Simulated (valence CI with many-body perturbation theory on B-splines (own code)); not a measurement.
Rn⁷²⁺ in brief

Method: configuration interaction combined with many-body perturbation theory (CI+MBPT): four valence electrons over a frozen Dirac-Fock core [Ne], a basis of 9 s, 9 p, 8 d, 6 f, 3 g, 1 h functions for each j, with the one-electron correlation potential Σ1, the two-electron term Σ2, the three-electron term Σ3, Breit, model QED; selected CI, second order for the rest, scaled by the run's own slope (own B-spline code, finite nucleus).

No measured spectrum was set against this ion. As an estimate, large intervals hold to a few tenths of a per cent, small ones and those within an open d or f shell to about a per cent.

Levels are named by their leading jj configuration (3d3/2^4 stands for four electrons in 3d with j = 3/2), which in mixed levels can hold well under half, so a name can repeat and another be missing.

Rates and lifetimes use the calculated energies. Strong lines usually hold to 10 to 20 %, long lifetimes can be off by a factor of two.

**Question.** What is the ground level?

**Answer.** (3s^2 3p1/2^2) J=0, composition 68 % 3s2 3p2 3P + 32 % 3s2 3p2 1S.

**Question.** What are the static dipole polarisabilities of the lowest levels?

**Answer.** (3s^2 3p1/2^2) J=0 0.000933 bohr³, of which the core gives 2.20e-05.

**Question.** Name the longest-lived excited levels whose lifetime is computed, and their main decay.

**Answer.** (3s^2 3p1/2 3p3/2) J=2 at 54.57 Ry lives 12.0 ns, mostly by E2 to (3s^2 3p1/2^2) J=0.

**Question.** What is the ionisation energy?

**Answer.** 9609.6 eV; NIST lists 9610 ± 70 eV (theoretical).

**Question.** Where does the other parity begin?

**Answer.** At (3s 3p1/2^2 3p3/2) J=2, 69.76 Ry.

**Question.** How well does LS coupling describe the low levels?

**Answer.** Among the lowest 20 levels the leading LS term, summed over configurations, holds 58 % on average. For single configurations the figures are 55 % in LS and 93 % in jj coupling. Terms mix most in the J = 2 level at 104.34 Ry, where the leading one holds 26 %.

Run time: the calculation behind this took 32 s of wall time on one thread of Arm Neoverse V1. The host was shared, so the time is rough.
